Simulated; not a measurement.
The hassium ion Hs2+, configuration [Rn] 5f14 6d5 7s1. Method: scalar-relativistic Kohn-Sham, LDA (Slater exchange, Perdew-Wang correlation), spin-unpolarised, spherical densities, finite nucleus; Fermi nuclear charge, rms radius 5.97 fm (estimated from 0.836 A^(1/3) + 0.57 fm); computed with a radial shooting solver on a logarithmic mesh with Libxc functionals.

X-ray form factor f0, the Fourier transform of the density (f0(0) = 106):

sin(theta)/lambda (1/angstrom)  f0 (electrons)
0.05                                   104.890
0.1                                    101.841
0.15                                    97.514
0.2                                     92.598
0.25                                    87.581
0.3                                     82.725
0.4                                     73.864
0.5                                     66.258
0.6                                     59.834
0.8                                     49.868
1                                       42.676
1.25                                    36.141
1.5                                     31.146
2                                       23.309

Cost: the run behind this took 0.19 s on one thread (processor not recorded).
